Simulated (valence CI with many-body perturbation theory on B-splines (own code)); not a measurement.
## Bh CIII: electric-dipole lines

Method: valence CI with perturbative core correlation (CI+MBPT): three valence electrons over a frozen Dirac-Fock core [He], a basis of 11 s, 11 p, 9 d, 7 f, 5 g, 2 h, 1 i functions for each j, with the one-electron correlation potential Σ1, the two-electron term Σ2, the three-electron term Σ3, Breit, model QED; selected CI, second order for the rest (own B-spline code, finite nucleus).

No measured spectrum was set against this ion. As an estimate, large intervals hold to a few tenths of a per cent, small ones and those within an open d or f shell to about a per cent.

Lines 151 to 200 of 269 in falling wavelength, among levels below 309250 × 10³ cm⁻¹, chosen from the strongest by gf and those to the six lowest levels. Wavelengths and rates use the calculated energies. Electric multipoles are in the length gauge, E1 and E2 with the static RPA response of the core. Weak lines are less certain than strong ones. Lines between different terms over intervals too small for the method are left out, as are lines whose strength nearly cancels.

Levels are named by their leading jj configuration (3d3/2^4 stands for four electrons in 3d with j = 3/2), which in mixed levels can hold well under half, so a name can repeat and another be missing. Letters in brackets count levels of one name in rising energy.

| λ vac (nm) | Upper | Lower | A (s⁻¹) | log gf | Branch % |
| --- | --- | --- | --- | --- | --- |
| 0.06831 | (2p1/2 2p3/2 3s) J=3/2 [a] | (2p1/2 2p3/2^2) J=3/2 | 7.67e+14 | -0.67 | 49.0 |
| 0.06827 | (2p1/2 2p3/2 3s) J=3/2 [b] | (2p1/2 2p3/2^2) J=5/2 | 1.28e+15 | -0.45 | 46.9 |
| 0.06825 | (2p1/2 2p3/2 3s) J=1/2 | (2p1/2 2p3/2^2) J=3/2 | 1.45e+15 | -0.70 | 51.2 |
| 0.06817 | (2s 2p3/2 3s) J=1/2 | (2s 2p3/2^2) J=3/2 | 1.40e+15 | -0.71 | 46.8 |
| 0.06814 | (2s 2p1/2 3s) J=3/2 | (2s 2p1/2 2p3/2) J=5/2 | 1.34e+15 | -0.43 | 64.2 |
| 0.06812 | (2s 2p1/2 3s) J=1/2 [a] | (2s 2p1/2 2p3/2) J=3/2 [a] | 1.54e+15 | -0.67 | 80.4 |
| 0.06809 | (2s 2p3/2 3s) J=3/2 [b] | (2s 2p3/2^2) J=3/2 | 7.76e+14 | -0.67 | 41.5 |
| 0.06809 | (2s 2p3/2 3s) J=5/2 | (2s 2p3/2^2) J=5/2 | 8.38e+14 | -0.46 | 61.6 |
| 0.06805 | (2s^2 3s) J=1/2 | (2s^2 2p3/2) J=3/2 | 1.76e+15 | -0.61 | 83.8 |
| 0.06800 | (2s 2p1/2 3s) J=3/2 | (2s 2p1/2 2p3/2) J=3/2 [a] | 1.13e+14 | -1.50 | 5.4 |
| 0.06789 | (2s 2p3/2 3s) J=3/2 [a] | (2s 2p3/2^2) J=5/2 | 1.33e+15 | -0.44 | 54.0 |
| 0.05940 | (2s 2p1/2 3d3/2) J=3/2 [a] | (2s 2p1/2 2p3/2) J=3/2 [b] | 5.30e+14 | -0.95 | 19.7 |
| 0.05930 | (2s 2p1/2 3d3/2) J=5/2 | (2s 2p1/2 2p3/2) J=3/2 [b] | 1.07e+14 | -1.47 | 7.6 |
| 0.05926 | (2p1/2^2 3d3/2) J=3/2 | (2p1/2^2 2p3/2) J=3/2 | 1.20e+15 | -0.60 | 79.2 |
| 0.05924 | (2s 2p1/2 3d3/2) J=3/2 [b] | (2s 2p1/2 2p3/2) J=3/2 [b] | 2.52e+14 | -1.28 | 2.4 |
| 0.05922 | (2s 2p1/2 3d3/2) J=1/2 | (2s 2p1/2 2p3/2) J=3/2 [b] | 3.66e+14 | -1.41 | 3.2 |
| 0.05900 | (2s 2p1/2 3d3/2) J=3/2 [a] | (2s 2p1/2 2p3/2) J=5/2 | 2.23e+13 | -2.33 | 0.8 |
| 0.05891 | (2s 2p1/2 3d3/2) J=5/2 | (2s 2p1/2 2p3/2) J=5/2 | 1.07e+15 | -0.48 | 75.8 |
| 0.05890 | (2s 2p1/2 3d3/2) J=3/2 [a] | (2s 2p1/2 2p3/2) J=3/2 [a] | 6.19e+14 | -0.89 | 23.0 |
| 0.05885 | (2s 2p1/2 3d3/2) J=3/2 [b] | (2s 2p1/2 2p3/2) J=5/2 | 2.71e+14 | -1.25 | 2.6 |
| 0.05880 | (2s 2p1/2 3d3/2) J=5/2 | (2s 2p1/2 2p3/2) J=3/2 [a] | 6.32e+13 | -1.71 | 4.5 |
| 0.05880 | (2s^2 3d3/2) J=3/2 | (2s^2 2p3/2) J=3/2 | 1.23e+15 | -0.60 | 13.1 |
| 0.05874 | (2s 2p1/2 3d3/2) J=3/2 [b] | (2s 2p1/2 2p3/2) J=3/2 [a] | 4.83e+14 | -1.00 | 4.6 |
| 0.05873 | (2s 2p1/2 3d3/2) J=1/2 | (2s 2p1/2 2p3/2) J=3/2 [a] | 1.58e+14 | -1.79 | 1.4 |
| 0.05805 | (2s 2p1/2 3p3/2) J=5/2 | (2s^2 2p3/2) J=3/2 | 1.24e+13 | -2.42 | 9.6 |
| 0.05802 | (2p1/2^2 3p3/2) J=3/2 | (2s 2p1/2 2p3/2) J=3/2 [b] | 2.52e+13 | -2.29 | 1.9 |
| 0.05781 | (2s 2p1/2 3d5/2) J=5/2 [a] | (2s 2p1/2 2p3/2) J=3/2 [b] | 7.43e+14 | -0.65 | 10.2 |
| 0.05767 | (2s 2p1/2 3d5/2) J=5/2 [b] | (2s 2p1/2 2p3/2) J=3/2 [b] | 5.64e+15 | 0.23 | 76.7 |
| 0.05767 | (2p1/2^2 3d5/2) J=5/2 | (2p1/2^2 2p3/2) J=3/2 | 7.15e+15 | 0.33 | 97.9 |
| 0.05766 | (2s 2p1/2 3d5/2) J=3/2 | (2s 2p1/2 2p3/2) J=1/2 | 5.33e+15 | 0.03 | 73.0 |
| 0.05765 | (2s 2p1/2 3d5/2) J=3/2 | (2s 2p1/2 2p3/2) J=3/2 [b] | 1.22e+15 | -0.61 | 16.8 |
| 0.05743 | (2s 2p1/2 3d5/2) J=5/2 [a] | (2s 2p1/2 2p3/2) J=5/2 | 8.57e+13 | -1.59 | 1.2 |
| 0.05734 | (2s 2p1/2 3d5/2) J=7/2 | (2s 2p1/2 2p3/2) J=5/2 | 7.23e+15 | 0.46 | 99.9 |
| 0.05733 | (2s 2p1/2 3d5/2) J=5/2 [a] | (2s 2p1/2 2p3/2) J=3/2 [a] | 6.44e+15 | 0.28 | 88.1 |
| 0.05730 | (2s 2p1/2 3d5/2) J=5/2 [b] | (2s 2p1/2 2p3/2) J=5/2 | 1.04e+15 | -0.51 | 14.1 |
| 0.05728 | (2s 2p1/2 3d5/2) J=3/2 | (2s 2p1/2 2p3/2) J=5/2 | 6.81e+13 | -1.87 | 0.9 |
| 0.05725 | (2s^2 3d5/2) J=5/2 | (2s^2 2p3/2) J=3/2 | 7.30e+15 | 0.33 | 99.9 |
| 0.05720 | (2s 2p1/2 3d5/2) J=5/2 [b] | (2s 2p1/2 2p3/2) J=3/2 [a] | 5.14e+14 | -0.82 | 7.0 |
| 0.05718 | (2s 2p1/2 3d5/2) J=3/2 | (2s 2p1/2 2p3/2) J=3/2 [a] | 4.51e+14 | -1.05 | 6.2 |
| 0.04606 | (2s 2p1/2 3s) J=1/2 [a] | (2s 2p1/2^2) J=1/2 | 1.54e+14 | -2.01 | 8.0 |
| 0.04601 | (2s 2p1/2 3s) J=3/2 | (2s 2p1/2^2) J=1/2 | 3.11e+14 | -1.40 | 14.9 |
| 0.04589 | (2s 2p1/2 3s) J=1/2 [b] | (2s 2p1/2^2) J=1/2 | 1.08e+14 | -2.17 | 6.0 |
| 0.04578 | (2s 2p3/2 3s) J=5/2 | (2s 2p1/2 2p3/2) J=5/2 | 2.36e+14 | -1.35 | 17.3 |
| 0.04575 | (2s^2 3s) J=1/2 | (2s^2 2p1/2) J=1/2 | 3.40e+14 | -1.67 | 16.2 |
| 0.04573 | (2s 2p3/2 3s) J=1/2 | (2s 2p1/2 2p3/2) J=3/2 [b] | 2.74e+14 | -1.77 | 9.2 |
| 0.04572 | (2s 2p3/2 3s) J=5/2 | (2s 2p1/2 2p3/2) J=3/2 [a] | 2.19e+14 | -1.38 | 16.1 |
| 0.04570 | (2s 2p3/2 3s) J=3/2 [b] | (2s 2p1/2 2p3/2) J=3/2 [b] | 1.69e+14 | -1.67 | 9.0 |
| 0.04570 | (2s 2p1/2 4s) J=1/2 [a] | (2s 2p1/2 2p3/2) J=3/2 [b] | 1.70e+14 | -1.97 | 11.3 |
| 0.04569 | (2s 2p3/2 3s) J=3/2 [a] | (2s 2p1/2 2p3/2) J=5/2 | 2.36e+14 | -1.53 | 9.6 |
| 0.04563 | (2s 2p1/2 4s) J=3/2 | (2s 2p1/2 2p3/2) J=3/2 [b] | 8.59e+13 | -1.97 | 6.1 |

Task: How does gf follow from A for the line at 0.04575 nm?

Result: gf = 1.4992 × (2J+1)_upper × A / σ², with σ = 218595907 cm⁻¹ and 2J+1 = 2: gf = 0.0213.

Run time: the calculation behind this took 2 min of wall time on one thread of Arm Neoverse V1. The host was shared with other jobs, which can slow a run.
